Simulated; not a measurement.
Input (BHLYP/def2-TZVPD):

Input:
```yaml
crystal:
  periodic: [false, false, false]
  atoms:
    - {symbol: Al, position_ang: [-0.00121496, -0.01498404, 1.29421651]}
    - {symbol: Al, position_ang: [0.00121496, 0.01498404, -1.29421651]}
    - {symbol: H, position_ang: [1.34717406, -0.03150224, 2.13754455]}
    - {symbol: H, position_ang: [-1.35118512, -0.01796590, 2.13516815]}
    - {symbol: H, position_ang: [0.00875948, 1.37382376, -2.12073067]}
    - {symbol: H, position_ang: [-0.00474843, -1.32435563, -2.15198203]}
basis:
  gaussian:
    orbitals: def2-TZVPD
hamiltonian:
  xc: {name: BHLYP}
total_charge: 1
magnetization: {spin_polarized: true, initial_magnetization: 1}
```

End of the output:

```
integrals: 0.04 GiB planned
824 factors; their error is unknown
mean field: 0.49 GiB planned
mean field evaluation 1: about -13248.3862 eV, gradient 8.9e0 eV
mean field evaluation 2: about -13248.9708 eV, gradient 3.3e0 eV
mean field evaluation 4: about -13249.0782 eV, gradient 2.5e-1 eV
mean field evaluation 8: about -13249.1275 eV, gradient 4.7e-3 eV
mean field -13249.12754705 eV, -486.8964567729 hartree, gradient 5.6e-5 eV, S^2 0.761879; 0 other end points of the search recorded, 0 dependent functions left out
reference -13249.12773579 eV, -486.8964637091 hartree; 15, 14 occupied and 107, 108 virtual orbitals, 824 factors
Total energy: -13249.12773579 eV, -486.8964637091 hartree
```
